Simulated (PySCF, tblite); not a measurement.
Isomers of C5H9OS (doublet state), one GFN2-xTB conformer each. Single-point energies are computed at B3LYP/pcH-1 (PySCF, gas phase, no added dispersion term), electronic only. GFN2-xTB treats the open shell by occupation alone, and not every SCF solution was tested for stability.

Task: Rank them by B3LYP/pcH-1 energy, lowest first (kJ/mol).
A. `[CH3:1][CH:2][S:3][CH2:4][CH2:5][CH:6]=[O:7]` (doublet state) with C1–C2–S3–C4 -38°, C2–S3–C4–C5 -173°, S3–C4–C5–C6 180°, C4–C5–C6–O7 3°
B. `[CH2:1][CH2:2][S:3][CH2:4][CH2:5][CH:6]=[O:7]` (doublet state) with H–C1–C2–S3 76° and -96°, C1–C2–S3–C4 59°, C2–S3–C4–C5 -88°, S3–C4–C5–C6 176°, C4–C5–C6–O7 -3°
C. `[CH2:1][C:2](=[O:3])[CH2:4][CH2:5][CH2:6][SH:7]` (doublet state) with H–C1–C2–O3 0° and 180°, C1–C2–C4–C5 174°, C2–C4–C5–C6 -70°, C4–C5–C6–S7 -63°, C5–C6–S7–H -62°
D. `[CH3:1][S:2][C:3]([CH3:4])[C:5]([CH3:6])=[O:7]` (doublet state) with C1–S2–C3–C4 0°, S2–C3–C5–C6 0°
E. `[CH3:1][O:2]/[CH:3]=[C:4]\[CH2:5][CH2:6][SH:7]` (doublet state) with C1–O2–C3–C4 -177°, C3–C4–C5–C6 -16°, C4–C5–C6–S7 75°, C5–C6–S7–H -68°

Result: D (0.0), C (58.0), A (85.8), B (119.6), E (230.9).

As drawn, the highest has an S–H bond, which the lowest lacks. GFN2-xTB itself gives, in the same order: 0.0, 82.2, 112.4, 148.5, 193.2. Both levels put the same isomer lowest; measured from each level's own lowest isomer, the values differ by up to 37.7 kJ/mol (CO/C=[C]\CCS: 193.2 against 230.9).

Task: What happens when harmonic zero-point energies from GFN2-xTB frequencies are added?

Result: 
```json
{"SMILES": "CS[C](C)C(C)=O", "ZPE (kJ/mol)": "331.9", "electronic (kJ/mol)": "0.0", "with ZPE (kJ/mol)": "0.0"}
{"SMILES": "[CH2]C(=O)CCCS", "ZPE (kJ/mol)": "324.9", "electronic (kJ/mol)": "58.0", "with ZPE (kJ/mol)": "51.1"}
{"SMILES": "C[CH]SCCC=O", "ZPE (kJ/mol)": "328.5", "electronic (kJ/mol)": "85.8", "with ZPE (kJ/mol)": "82.4"}
{"SMILES": "[CH2]CSCCC=O", "ZPE (kJ/mol)": "326.5", "electronic (kJ/mol)": "119.6", "with ZPE (kJ/mol)": "114.2"}
{"SMILES": "CO/C=[C]\\CCS", "ZPE (kJ/mol)": "324.6", "electronic (kJ/mol)": "230.9", "with ZPE (kJ/mol)": "223.6"}
```

The zero-point energies span 7.3 kJ/mol. The order is unchanged.

Wall-clock times with 16 atoms in the input: PySCF (5 runs), 69 to 97 s each. They ran on one thread of Arm Neoverse V1 or Arm Neoverse V2. The hosts were shared with other jobs.
